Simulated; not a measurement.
Basis-set extrapolation for `C[SiH2]C(F)Cl` (PBE0-D4/def2-TZVP geometry, frozen core). Multiplicity 1, RHF reference.

```tsv
	def2-TZVPP	def2-QZVPP
HF	-927.196007	-927.225770
MP2 correlation	-0.910577	-0.986351
CCSD(T) correlation	-1.000854	not run
```

Energies in hartree. Use E(X) = E(∞) + A·exp(−7.88·√X) for Hartree–Fock and E(X) = E(∞) + B·X^(−2.97) for correlation, with X = 3 and 4, and add CCSD(T) minus MP2 of the smaller set to the MP2 limit.

What is the CCSD(T) energy at the basis-set limit?

HF limit: -927.225770 + (-0.029763) × 0.13774 = -927.22987. MP2 limit: -0.986351 + (-0.075774) × 0.74074 = -1.04248. Higher-order term: -1.000854 − (-0.910577) = -0.09028. Total: -928.36263 hartree, 435.2 kJ/mol below CCSD(T)/def2-TZVPP.

Wall-clock time of a run on this molecule: CCSD(T)/def2-TZVPP single point, 2.3 min. It ran on 4 threads of Arm Neoverse V2. Shared host; development build.
